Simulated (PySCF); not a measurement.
Unrelated species, one level of theory. The calculation used TDDFT PBE0/def2-SVPD, vertical, gas phase, core orbitals frozen in the response (PySCF). Geometries: GFN2-xTB; one conformer of each isolated species. Triplets are in the Tamm–Dancoff approximation.

Problem. Rank by computed LUMO energy, lowest first.
A. `O=C[C@@H](CF)CCl`
B. `Cc1cn([SiH2]S)cn1`
C. `CCn1nccn1`
D. `C#C[SiH2]SC`
E. `[H]/N=C(/C#N)CCS[SiH3]`

Solution. E (-2.14 eV), A (-1.35 eV), D (-0.60 eV), B (-0.30 eV), C (-0.09 eV).

```
                SMILES  LUMO (eV)  HOMO (eV)  f (S1)  first f ≥ 0.01 (nm)  α (au)  gap (eV)    S1 mainly
[H]/N=C(/C#N)CCS[SiH3]      -2.14      -7.22   0.002                    –   107.8      5.08    H→L (99%)
      O=C[C@@H](CF)CCl      -1.35      -7.93   0.000                  164    65.4      6.59    H→L (97%)
           C#C[SiH2]SC      -0.60      -6.88   0.014                  246    81.6      6.28    H→L (97%)
     Cc1cn([SiH2]S)cn1      -0.30      -6.68   0.003                  218   104.8      6.38    H→L (96%)
             CCn1nccn1      -0.09      -7.60   0.000                  188    66.2      7.51  H-2→L (84%)
```

H and L stand for HOMO and LUMO; a dash means that no computed state gives the value.

- `[H]/N=C(/C#N)CCS[SiH3]`: Löwdin shares by element: HOMO sulfur 71%, carbon 10% or more, silicon 9%; LUMO nitrogen 49%, carbon 38% or more.
- `O=C[C@@H](CF)CCl`: S1 has the pattern of n→π* at C=O.
- `C#C[SiH2]SC`: Löwdin shares by element: HOMO sulfur 72%, carbon 10% or more, silicon 8%; LUMO carbon 45% or more, silicon 22%, sulfur 16% (atoms not listed hold the other 17%).
- `Cc1cn([SiH2]S)cn1`: Löwdin shares by element: HOMO carbon 70% or more, nitrogen 10% or more (atoms not listed hold the other 20%); LUMO sulfur 30%, silicon 29%, hydrogen 23% or more (atoms not listed hold the other 18%).
- `CCn1nccn1`: Löwdin shares by element: HOMO carbon 48% or more, nitrogen 30% or more (atoms not listed hold the other 21%); LUMO nitrogen 68%, carbon 10% or more (atoms not listed hold the other 22%).

Cost: 5 timed runs behind this (TDDFT PBE0/def2-SVPD; inputs of 11 to 16 atoms) took 31 to 72 s of wall time each (median 60 s), on one thread of various Arm Neoverse and Intel Xeon processors (where recorded). Some hosts were shared, so the times are rough.
